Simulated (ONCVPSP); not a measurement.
Ag (Z = 47): ONCV pseudisation with PBE, fully relativistic reference atom.

ONCVPSP 4.0.1 was run on this input:

```
# ATOM AND REFERENCE CONFIGURATION
# atsym  z   nc   nv     iexc    psfile
  Ag 47.00    6    3        4      upf
#
#   n    l    f
    1    0    2.00
    2    0    2.00
    2    1    6.00
    3    0    2.00
    3    1    6.00
    3    2   10.00
    4    0    2.00
    4    1    6.00
    4    2    9.50
#
# PSEUDOPOTENTIAL AND OPTIMIZATION
# lmax
    2
#
#   l,   rc,      ep,       ncon, nbas, qcut
    0    1.60    0.00    4    9    5.70
    1    1.20    0.00    4    8   12.70
    2    1.70    0.00    4    9    8.40
#
# LOCAL POTENTIAL
# lloc, lpopt,  rc(5),   dvloc0
    4    5    0.90    0.00
#
# VANDERBILT-KLEINMAN-BYLANDER PROJECTORs
# l, nproj, debl
    0    1    2.80
    1    3    3.00
    2    2    2.10
#
# MODEL CORE CHARGE
# icmod, fcfact, rcfact
    4    0.40    0.00
#
# LOG DERIVATIVE ANALYSIS
# epsh1, epsh2, depsh
   -6.00    5.00    0.04
#
# OUTPUT GRID
# rlmax, drl
    6.00    0.01
#
# TEST CONFIGURATIONS
# ncnf
    4
# nvcnf
#   n    l    f
    4
    4    0    2.00
    4    1    6.00
    4    2   10.00
    5    0    1.00
#
    3
    4    0    2.00
    4    1    6.00
    4    2   10.00
#
    3
    4    0    2.00
    4    1    6.00
    4    2    9.00
#
    4
    4    0    2.00
    4    1    6.00
    4    2   10.00
    5    1    1.00
#
```

Command:

```bash
oncvpspr.x < Ag.dat > Ag.out
```

The program printed (shortened: citation, most of the input echo, consistency checks and plot data are left out):

```
ONCVPSP  (Optimized Norm-Conservinng Vanderbilt PSeudopotential)
relativistic version 4.0.1

#   n    l    f        energy (Ha)
    1    0    2.00    -9.3088836D+02
    2    0    2.00    -1.3749754D+02
    2    1    6.00    -1.2136750D+02    -1.2781075D+02
    3    0    2.00    -2.5663119D+01
    3    1    6.00    -2.0673432D+01    -2.1810518D+01
    3    2   10.00    -1.3626360D+01    -1.3855326D+01
    4    0    2.00    -4.0469794D+00
    4    1    6.00    -2.6474484D+00    -2.8348479D+00
    4    2    9.50    -8.0128664D-01    -8.2302006D-01

Reference configufation results
  iterations    23
  all-electron total energy (Ha)   -5.31661001D+03

Begin loop to  construct optimized pseudo wave functions
and semi-local pseudopoentials for all angular momenta

Calculating optimized projector #   1

 for l=   0

    Fraction of norm inside rc  0.971314
    Optimizing pswf for qcut=   5.70 a_B^-1,  ecut=  16.25 Ha
    Residual kinetic energy error=  1.92D-04 Ha

    Energy error per electron        Cutoff
         Ha          eV             Ha
         0.01000     0.27211        6.76
         0.00100     0.02721        9.32
         0.00010     0.00272       35.38
         0.00001     0.00027       93.10

   Wellstate for l =  1  n =  6 kap= -2
     eigenvalue =   0.3526
     asymptotic potential =   0.8526
     half-point radius =  4.9130

   Wellstate for l =  1  n =  7 kap= -2
     eigenvalue =   3.3526
     asymptotic potential =   3.8526
     half-point radius =  3.0771

Calculating optimized projector #   1

 for l=   1

    Fraction of norm inside rc  0.735622
    Optimizing pswf for qcut=  12.68 a_B^-1,  ecut=  80.44 Ha
    Residual kinetic energy error=  7.77D-08 Ha

    Energy error per electron        Cutoff
         Ha          eV             Ha
         0.01000     0.27211       38.43
         0.00100     0.02721       50.59
         0.00010     0.00272       60.25
         0.00001     0.00027       67.57

Calculating optimized projector #   2

 for l=   1

    Fraction of norm inside rc  0.028577
    Optimizing pswf for qcut=  12.68 a_B^-1,  ecut=  80.44 Ha
    Residual kinetic energy error=  1.21D-08 Ha

    Energy error per electron        Cutoff
         Ha          eV             Ha
         0.01000     0.27211       13.78
         0.00100     0.02721       40.32
         0.00010     0.00272       52.52
         0.00001     0.00027       62.04

Calculating optimized projector #   3

 for l=   1

    Fraction of norm inside rc  0.030722
    Optimizing pswf for qcut=  12.68 a_B^-1,  ecut=  80.44 Ha
    Residual kinetic energy error=  4.83D-07 Ha

    Energy error per electron        Cutoff
         Ha          eV             Ha
         0.01000     0.27211       28.76
         0.00100     0.02721       45.07
         0.00010     0.00272       56.08
         0.00001     0.00027       63.96

   Wellstate for l =  1  n =  6 kap=  1
     eigenvalue =   0.1652

   Wellstate for l =  1  n =  7 kap=  1
     eigenvalue =   3.3397

Calculating optimized projector #   1

 for l=   1

    Fraction of norm inside rc  0.765375
    Optimizing pswf for qcut=  12.68 a_B^-1,  ecut=  80.44 Ha
    Residual kinetic energy error=  9.57D-08 Ha

    Energy error per electron        Cutoff
         Ha          eV             Ha
         0.01000     0.27211       38.65
         0.00100     0.02721       51.01
         0.00010     0.00272       60.61
         0.00001     0.00027       68.01

Calculating optimized projector #   2

 for l=   1

    Fraction of norm inside rc  0.027615
    Optimizing pswf for qcut=  12.68 a_B^-1,  ecut=  80.44 Ha
    Residual kinetic energy error=  2.14D-08 Ha

    Energy error per electron        Cutoff
         Ha          eV             Ha
         0.01000     0.27211       13.52
         0.00100     0.02721       41.00
         0.00010     0.00272       53.45
         0.00001     0.00027       63.12

Calculating optimized projector #   3

 for l=   1

    Fraction of norm inside rc  0.031796
    Optimizing pswf for qcut=  12.68 a_B^-1,  ecut=  80.44 Ha
    Residual kinetic energy error=  2.30D-07 Ha

    Energy error per electron        Cutoff
         Ha          eV             Ha
         0.01000     0.27211       28.72
         0.00100     0.02721       46.19
         0.00010     0.00272       57.85
         0.00001     0.00027       66.38

   Wellstate for l =  2  n =  6 kap= -3
     eigenvalue =   1.2987
     asymptotic potential =   1.7987
     half-point radius =  3.8927

Calculating optimized projector #   1

 for l=   2

    Fraction of norm inside rc  0.766088
    Optimizing pswf for qcut=   8.40 a_B^-1,  ecut=  35.27 Ha
    Residual kinetic energy error=  6.04D-06 Ha

    Energy error per electron        Cutoff
         Ha          eV             Ha
         0.01000     0.27211       21.83
         0.00100     0.02721       26.98
         0.00010     0.00272       30.86
         0.00001     0.00027       34.78

Calculating optimized projector #   2

 for l=   2

    Fraction of norm inside rc  0.072853
    Optimizing pswf for qcut=   8.40 a_B^-1,  ecut=  35.27 Ha
    Residual kinetic energy error=  8.35D-06 Ha

    Energy error per electron        Cutoff
         Ha          eV             Ha
         0.01000     0.27211       20.16
         0.00100     0.02721       26.33
         0.00010     0.00272       30.97
         0.00001     0.00027       35.11

   Wellstate for l =  2  n =  6 kap=  2
     eigenvalue =   1.2770

Calculating optimized projector #   1

 for l=   2

    Fraction of norm inside rc  0.776226
    Optimizing pswf for qcut=   8.40 a_B^-1,  ecut=  35.27 Ha
    Residual kinetic energy error=  6.69D-06 Ha

    Energy error per electron        Cutoff
         Ha          eV             Ha
         0.01000     0.27211       22.03
         0.00100     0.02721       27.16
         0.00010     0.00272       31.02
         0.00001     0.00027       34.96

Calculating optimized projector #   2

 for l=   2

    Fraction of norm inside rc  0.073125
    Optimizing pswf for qcut=   8.40 a_B^-1,  ecut=  35.27 Ha
    Residual kinetic energy error=  9.30D-06 Ha

    Energy error per electron        Cutoff
         Ha          eV             Ha
         0.01000     0.27211       20.37
         0.00100     0.02721       26.51
         0.00010     0.00272       31.15
         0.00001     0.00027       35.30

Construct Vanderbilt / Kleinmman-Bylander projectors

B matrix Hermiticity error, ll=  1  kap= -2
   1   2   -3.1949D-04
   1   3    7.2312D-04
   2   3    1.0165D-04

  Orthonormal projector coefficients  1.8864E+01  2.7725E+00  4.2638E-01

B matrix Hermiticity error, ll=  1  kap=  1
   1   2   -3.4685D-04
   1   3    7.6533D-04
   2   3    1.0331D-04

  Orthonormal projector coefficients  1.9084E+01  3.0266E+00  1.9715E-01

B matrix Hermiticity error, ll=  2  kap= -3
   1   2   -2.0355D-04

  Orthonormal projector coefficients  5.5572E+00 -3.0571E+00

B matrix Hermiticity error, ll=  2  kap=  2
   1   2   -2.0748D-04

  Orthonormal projector coefficients  5.7428E+00 -2.6463E+00

 Orthonormal scalar projector coefficients, l =  1
  1.8901E+01  2.8399E+00  3.5926E-01  4.4149E-02  2.3256E-04  1.0195E-05

 Orthonormal spin-orbit projector coefficients, l =  1
 -1.4251E+00  9.4288E-01  2.9827E-01  2.6128E-02 -4.8743E-03 -3.1641E-04

 Orthonormal scalar projector coefficients, l =  2
  5.6271E+00 -2.8880E+00 -4.9481E-04  3.2930E-05

 Orthonormal spin-orbit projector coefficients, l =  2
 -2.8582E-01  3.8941E-02  9.4489E-03 -1.1191E-03

Model core correction analysis
  based on d2Exc/dn_idn_j

d2excae - all-electron derivatives

   -2.610684D-02   -2.320869D-02   -1.493871D-02
   -2.320876D-02   -2.154213D-02   -1.524850D-02
   -1.493880D-02   -1.524854D-02   -1.475336D-02

d2excps - pseudofunction derivatives with no core correction

   -5.773457D-02   -3.165367D-02   -1.906492D-02
   -3.165532D-02   -3.163773D-02   -2.198611D-02
   -1.906537D-02   -2.198625D-02   -2.101571D-02

rms 2nd derivative error    1.251204E-02

rmatch, rhocmatch    0.6115   25.4097

Coarse scan for minimum error
  matrix elements: rms 2nd-derivative errors (mHa)
  column index : amplitude prefactor to rhocmatch
  row index : scale prefactor to rmatch

         1.500  2.000  2.500  3.000  3.500  4.000  4.500  5.000  5.500  6.000

  1.0    8.662  8.317  8.055  7.844  7.669  7.520  7.390  7.276  7.175  7.083
  1.1    8.200  7.784  7.462  7.203  6.988  6.807  6.651  6.515  6.395  6.287
  1.2    7.741  7.247  6.861  6.552  6.298  6.084  5.903  5.745  5.607  5.484
  1.3    7.274  6.699  6.251  5.893  5.601  5.357  5.151  4.973  4.817  4.681
  1.4    6.796  6.142  5.633  5.229  4.900  4.627  4.398  4.204  4.037  3.893
  1.5    6.307  5.575  5.007  4.557  4.195  3.900  3.658  3.459  3.297  3.166
  1.6    5.810  5.000  4.374  3.884  3.499  3.198  2.967  2.796  2.677  2.603
  1.7    5.306  4.418  3.740  3.224  2.841  2.573  2.406  2.329  2.324  2.376
  1.8    4.796  3.835  3.119  2.607  2.281  2.127  2.118  2.218  2.386  2.595
  1.9    4.287  3.262  2.537  2.094  1.930  2.000  2.219  2.512  2.832  3.157

Nelder-Mead iteration
 converged in  15 steps
amplitude prefactor, scale prefactor
    1.9062    2.4172

Optimized Teter model core charge

d2excps - pseudofunction derivatives with core correction

   -2.836760D-02   -2.116290D-02   -1.352468D-02
   -2.116294D-02   -2.178268D-02   -1.593793D-02
   -1.352469D-02   -1.593793D-02   -1.637354D-02

rms 2nd derivative error    1.531675E-03

Pseudoatom total energy -147.794693

Diagnostic tests using Vanderbilt-Kleinman-Bylander pseudopotentials
  relativistic with J = L +/- 1/2 projectors

   l  kap   rcore       rmatch      e in        delta e    norm test   slope test

   0  -1   1.6019454   1.6505840  -4.0469794   0.0000033   1.0000109   0.9999902

   1  -2   1.2021112   1.2386099  -2.6474484  -0.0000316   1.0001937   1.0002394
   1   1   1.2021112   1.2386099  -2.8348479  -0.0000023   1.0002105   1.0002207
   1  -2   1.2021112   1.2386099   0.3525516   0.0000230   1.0004871   1.0004871
   1   1   1.2021112   1.2386099   0.3396992   0.0000330   1.0005039   1.0005039
   1  -2   1.2021112   1.2386099   3.3525516   0.0001686   1.0006063   1.0006063
   1   1   1.2021112   1.2386099   3.3347017   0.0002040   1.0005977   1.0005977

   2  -3   1.7006993   1.7523362  -0.8012866  -0.0000122   1.0001057   1.0001219
   2   2   1.7006993   1.7523362  -0.8230201  -0.0000038   1.0001143   1.0001013
   2  -3   1.7006993   1.7523362   1.2987134   0.0000095   1.0002542   1.0002542
   2   2   1.7006993   1.7523362   1.2942204   0.0000175   1.0002515   1.0002515

Diagnostic tests using Vanderbilt-Kleinman-Bylander pseudopotentials
  relativistic with scalar and spin-orbit non-local projectors

   l  kap   rcore       rmatch      e in        delta e    norm test   slope test

   0  -1   1.6019454   1.6505840  -4.0469794   0.0000033   1.0000109   0.9999902

   1  -2   1.2021112   1.2386099  -2.6474484  -0.0000386   1.0001934   1.0002357
   1   1   1.2021112   1.2386099  -2.8348479  -0.0000101   1.0002103   1.0002171
   1  -2   1.2021112   1.2386099   0.3525516   0.0000201   1.0004860   1.0004860
   1   1   1.2021112   1.2386099   0.3396992   0.0000308   1.0005028   1.0005028
   1  -2   1.2021112   1.2386099   3.3525516   0.0001685   1.0006065   1.0006065
   1   1   1.2021112   1.2386099   3.3347017   0.0002034   1.0005983   1.0005983

   2  -3   1.7006993   1.7523362  -0.8012866   0.0002473   1.0000221   1.0003938
   2   2   1.7006993   1.7523362  -0.8230201   0.0002601   1.0000280   1.0003582
   2  -3   1.7006993   1.7523362   1.2987134   0.0002404   1.0003362   1.0003362
   2   2   1.7006993   1.7523362   1.2942204   0.0002374   1.0003332   1.0003332

Ghost test for J = L + 1/2

 Testing for bound ghosts
   n   l    E NL Schr. Eq   E Basis Diag.   E Cutoff

   1   0       -4.046976       -4.046970    103.27

   2   1       -2.647480       -2.647287    273.71

   3   2       -0.801299       -0.800761    153.39

 Testing for highly-localized positive-energy ghosts
       l    <radius>/rc     E Basis Diag.   E Cutoff

       0        0.265578       -2.837095    103.27  WARNING - GHOST(+)

Ghost test for J = L - 1/2

 Testing for bound ghosts
   n   l    E NL Schr. Eq   E Basis Diag.   E Cutoff

   1   0       -4.046976       -4.046970    103.27

   2   1       -2.834850       -2.834728    273.71

   3   2       -0.823024       -0.822558    153.39

 Testing for highly-localized positive-energy ghosts
       l    <radius>/rc     E Basis Diag.   E Cutoff

       0        0.265578       -2.837095    103.27  WARNING - GHOST(+)

Test configuration 0

   n   l kap    f        eae           eps        diff
   1   0  -1  2.0000 -930.88836265
   2   0  -1  2.0000 -137.49754405
   2   1  -2  4.0000 -121.36750467
   2   1   1  2.0000 -127.81074561
   3   0  -1  2.0000  -25.66311884
   3   1  -2  4.0000  -20.67343174
   3   1   1  2.0000  -21.81051836
   3   2  -3  6.0000  -13.62635993
   3   2   2  4.0000  -13.85532641
   4   0  -1  2.0000   -4.04697939   -4.04697608    3.31E-06
   4   1  -2  4.0000   -2.64744840   -2.64748003   -3.16E-05
   4   1   1  2.0000   -2.83484791   -2.83485017   -2.26E-06
   4   2  -3  5.7000   -0.80128664   -0.80129887   -1.22E-05
   4   2   2  3.8000   -0.82302006   -0.82302389   -3.83E-06

    Total energies and differences
      AE_ref= -5.31661001E+03  AE_tst= -5.31661001E+03  dif=  0.00E+00
      PS_ref= -1.47794693E+02  PS_tst= -1.47794693E+02  dif=  1.22E-12
      PSP excitation error= -1.22E-12

Test configuration 1

psatom_r: WARNING lschvkbb convergence error n,l,kap,iter=   2   0  -1

ea(ii),et,emin,emax -4.147437E-01 -4.562181E-01 -4.562181E-01 -4.562181E-01
run_config_r: WARNING for fully non-local PS atom,
 WARNING no output for configuration 2

Test configuration 2

   n   l kap    f        eae           eps        diff
   1   0  -1  2.0000 -930.63116991
   2   0  -1  2.0000 -137.23845923
   2   1  -2  4.0000 -121.10854583
   2   1   1  2.0000 -127.55183675
   3   0  -1  2.0000  -25.40473573
   3   1  -2  4.0000  -20.41505498
   3   1   1  2.0000  -21.55211595
   3   2  -3  6.0000  -13.36778839
   3   2   2  4.0000  -13.59674396
   4   0  -1  2.0000   -3.79316617   -3.79306761    9.86E-05
   4   1  -2  4.0000   -2.39671040   -2.39634178    3.69E-04
   4   1   1  2.0000   -2.58315556   -2.58283248    3.23E-04
   4   2  -3  6.0000   -0.56647299   -0.56586501    6.08E-04
   4   2   2  4.0000   -0.58728453   -0.58668485    6.00E-04

    Total energies and differences
      AE_ref= -5.31661001E+03  AE_tst= -5.31695547E+03  dif= -3.45E-01
      PS_ref= -1.47794693E+02  PS_tst= -1.48139993E+02  dif= -3.45E-01
      PSP excitation error= -1.61E-04

Test configuration 3

   n   l kap    f        eae           eps        diff
   1   0  -1  2.0000 -931.16717392
   2   0  -1  2.0000 -137.77872167
   2   1  -2  4.0000 -121.64854743
   2   1   1  2.0000 -128.09173201
   3   0  -1  2.0000  -25.94276694
   3   1  -2  4.0000  -20.95306297
   3   1   1  2.0000  -22.09021047
   3   2  -3  6.0000  -13.90631136
   3   2   2  4.0000  -14.13530134
   4   0  -1  2.0000   -4.31932241   -4.31968034   -3.58E-04
   4   1  -2  4.0000   -2.91589347   -2.91654958   -6.56E-04
   4   1   1  2.0000   -3.10450495   -3.10503378   -5.29E-04
   4   2  -3  5.4000   -1.05253947   -1.05342840   -8.89E-04
   4   2   2  3.6000   -1.07521345   -1.07606826   -8.55E-04

    Total energies and differences
      AE_ref= -5.31661001E+03  AE_tst= -5.31614276E+03  dif=  4.67E-01
      PS_ref= -1.47794693E+02  PS_tst= -1.47327226E+02  dif=  4.67E-01
      PSP excitation error= -2.12E-04

Test configuration 4

   n   l kap    f        eae           eps        diff
   1   0  -1  2.0000 -930.40300957
   2   0  -1  2.0000 -137.01214155
   2   1  -2  4.0000 -120.88209558
   2   1   1  2.0000 -127.32533523
   3   0  -1  2.0000  -25.17806858
   3   1  -2  4.0000  -20.18838113
   3   1   1  2.0000  -21.32545327
   3   2  -3  6.0000  -13.14125847
   3   2   2  4.0000  -13.37021987
   4   0  -1  2.0000   -3.56505686   -3.56488838    1.68E-04
   4   1  -2  4.0000   -2.16798241   -2.16770347    2.79E-04
   4   1   1  2.0000   -2.35461439   -2.35434648    2.68E-04
   4   2  -3  6.0000   -0.33833713   -0.33783554    5.02E-04
   4   2   2  4.0000   -0.35901123   -0.35851430    4.97E-04
   5   1  -2  0.6667   -0.06045237   -0.06042334    2.90E-05
   5   1   1  0.3333   -0.06580995   -0.06575487    5.51E-05

    Total energies and differences
      AE_ref= -5.31661001E+03  AE_tst= -5.31709868E+03  dif= -4.89E-01
      PS_ref= -1.47794693E+02  PS_tst= -1.48283112E+02  dif= -4.88E-01
      PSP excitation error= -2.50E-04
```

Note: ghosts flagged at negative energy: s at -77.2 eV; no localised positive-energy state flagged. A true bound ghost makes a file unfit for plane-wave use.

The run took about 6.5 s on one core of a shared server CPU.
